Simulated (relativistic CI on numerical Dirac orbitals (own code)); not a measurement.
# No XCVII: sensitivity of the levels to the model

Base calculation: Dirac-Coulomb-Breit CI, orbitals from a KLI potential per configuration, QED by a radiative potential, unscaled Slater integrals.

Configuration list (outside the closed core 1s2): 2s2 2p2, 2s 2p3, 2p4, 2s2 2p 3s, 2s2 2p 3p, 2s2 2p 3d, 2p3 3s, 2p3 3p, 2p3 3d, 2s 2p2 3s, 2s 2p2 3p, 2s 2p2 3d, 2s2 2p 4s, 2s2 2p 4p, 2s2 2p 4d, 2s2 2p 4f. Levels of other configurations are missing.

Variants: (1) valence Slater integrals scaled by 0.9; (2) Breit term removed; (3) one mean potential for all configurations. Shifts of the energy above 2s2 2p2 3P_0, in eV, for the lowest level and the first level of each name with at least 55 % of one term (blank where a level changes its place among those of its configuration and J or its character, or is not in the variant):

```
          Level     Base  Δ(1)    Δ(2)  Δ(3)
   2s2 2p2 3P_0      0.0   0.0     0.0   0.0
   2s2 2p2 3P_1   6744.0  +4.4   +81.3  +0.2
   2s2 2p2 1D_2   6757.6  +0.8  +103.7  +0.2
   2s2 2p2 3P_2  13581.8  +4.1  +161.5  +0.5
   2s2 2p2 1S_0  13685.4  -3.6  +136.0  +0.4
   2s 2p3 3D°_3  14032.0  +6.7  +141.2  +0.7
   2s 2p3 3P°_0  14158.4  +0.1   +80.0  +0.6
   2s 2p3 1D°_2  14193.2  -7.2  +118.6  +0.7
   2s 2p3 3P°_1  14200.9  -6.0   +98.5  +0.6
       2p4 3P_2  14753.4  +1.0   +44.1  +1.4
       2p4 1S_0  14859.0  -7.1   +18.4  +1.4
       2p4 3P_1  21551.4  +4.3  +107.3  +1.2
       2p4 1D_2  21565.1  +0.7  +129.6  +1.2
2s2 2p 3s 3P°_0  23282.0  +2.7  +116.6  -3.2
2s2 2p 3s 3P°_1  23284.8  +1.8  +121.9  -3.2
 2s2 2p 3p 3D_1  23426.5  +5.5  +107.1  -2.6
 2s2 2p 3p 3P_0  23523.3  -2.6   +94.6  -2.5
 2s 2p2 3s 3P_0  23856.6  -5.7   +44.9  -3.7
2s2 2p 3d 3F°_2  25553.7  +3.4  +128.5  -3.5
       2p4 3P_0  28460.5   0.0  +168.3  +0.9
2s2 2p 3s 3P°_2  30152.5  +4.2  +191.8  -1.0
2s2 2p 3s 1P°_1  30167.5  +2.8  +190.4  -0.9
```

At this charge energies of transitions that change n are usually good to better than 1 %, and those within a shell (Δn = 0) to a few per cent.

Ionisation energy from the two ground configurations alone: base 40484.2 eV; Breit term removed 40623.6 eV. The NIST ASD value (theoretical) is 40500 eV.

LS names give the leading component of a level, which can be under half, so a name can repeat, a term be missing and a line seem to break the LS rules.

Time and hardware: 4 timed runs behind this took 0.39 to 1.4 s of wall time each, on one thread (processor not recorded).
